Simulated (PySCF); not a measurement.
A PySCF script (with the pyscf-properties extension) for the NMR shieldings of SMILES C/N=C/[C](=O)[GeH3], C3H7GeNO, on a GFN2-xTB geometry:

```python
import basis_set_exchange as bse
import numpy as np
from pyscf import gto, dft
from pyscf.prop import nmr

atoms = """
C     2.032252    0.716898    0.168786
N     0.702602    0.230291    0.045970
C     0.427040   -0.818734   -0.593701
C    -1.013692   -1.149310   -0.599052
O    -1.488094   -2.108621   -1.150970
Ge   -2.015534    0.228722    0.438016
H     2.059071    1.732055   -0.230215
H     2.270398    0.783731    1.231590
H     2.776175    0.094384   -0.341862
H     1.150953   -1.455540   -1.111019
H    -1.862456    1.586737   -0.157221
H    -1.570489    0.283212    1.859452
H    -3.472614   -0.123339    0.422497
"""
names = dict.fromkeys(["C", "N", "O", "Ge", "H"], "pcSseg-1")
basis = {el: gto.basis.parse(bse.get_basis(n, elements=[el], fmt="nwchem")) for el, n in names.items()}
mol = gto.M(atom=atoms, basis=basis, charge=0, verbose=0)
mf = dft.RKS(mol, xc="PBE0")
mf.grids.level = 2
mf.grids.alignment = dft.numint.BLKSIZE   # the property module wants whole blocks of grid points
mf.conv_tol = 1e-9
mf.kernel()

calc = nmr.RKS(mf)   # GIAO
C = mf.mo_coeff
Co = C[:, mf.mo_occ > 0]
resp = mf.gen_response(singlet=True, hermi=2)
def vind(x):   # induced exchange potential for any number of trial vectors
    d = np.einsum("pi,xij,qj->xpq", C, 2 * x.reshape(-1, C.shape[1], Co.shape[1]), Co, optimize=True)
    return np.einsum("xpq,pi,qj->xij", resp(d - d.transpose(0, 2, 1)), C, Co, optimize=True).ravel()
mo1, _ = nmr.rhf.solve_mo1(calc, with_cphf=vind)
sigma = calc.kernel(mo1)
for i, s in enumerate(sigma):   # ppm
    print("%2d %-2s %9.2f" % (i, mol.atom_pure_symbol(i), np.trace(s) / 3))
```

Question: Give the expected output.

Answer: 
```
 0 C     136.58
 1 N    -177.24
 2 C      18.55
 3 C     -51.34
 4 O    -527.35
 5 Ge   1616.55
 6 H      27.27
 7 H      27.27
 8 H      28.08
 9 H      24.18
10 H      27.52
11 H      27.52
12 H      28.48
```

These numbers come from an equivalent density-fitted implementation of the same equations, which agrees with the script to about 0.01 ppm for H and up to a few tenths of a ppm for heavy atoms, so last digits may differ.

Relativistic effects, spin–orbit coupling among them, are left out; they matter for Ge and for the light atoms bonded to it.

Size and cost of the density-fitted run: 161 basis functions, 52 s wall time on 1 thread of an Arm Neoverse N1, shared host; peak memory 0.81 GiB.
